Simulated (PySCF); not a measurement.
**Ionisation energy of Th⁶⁷⁺ by level of theory**

Th⁶⁷⁺ [Ar] 3d5 [3d3/2^4 3d5/2^1, M_J = 5/2] → Th⁶⁸⁺ [Ar] 3d4 [3d3/2^4, M_J = 0], as a difference of total energies. All numbers are calculated (PySCF 2.14, the two-component X2C-1e Hamiltonian, in an uncontracted even-tempered set (15 s from 23 bohr⁻², ratio 2.8; 13 p from 30 bohr⁻², ratio 2.8; 8 d from 30 bohr⁻², ratio 2.8; 3 f from 100 bohr⁻², ratio 3)). Correlated levels: [Ne] frozen; the 72 highest virtual spinors dropped. "Screened" scales the spin-orbit matrix elements by Boettger's factors to mimic the two-electron term; Breit and QED terms are absent.

| method | ionisation energy (eV) |
| --- | --- |
| GHF (spin-free) | 7924.4 |
| GMP2 (spin-free) | 7924.4 |
| GHF (screened spin-orbit) | 7818.1 |
| GMP2 (screened spin-orbit) | 7817.9 |

Breit and QED terms and the two-electron picture change are absent.

The spin-free rows relax to the high-spin LS determinant and lack the spin-orbit shift.

The labels give the starting determinants; with spin-orbit coupling the two ends relaxed to ⟨J²⟩ = 8.75, ⟨L²⟩ = 7.18, ⟨S²⟩ = 2.65 and ⟨J²⟩ = 0.00, ⟨L²⟩ = 2.54, ⟨S²⟩ = 2.54.

For comparison: 7810 ± 40 eV (theoretical estimate listed by NIST; NIST Atomic Spectra Database, ionization energies).
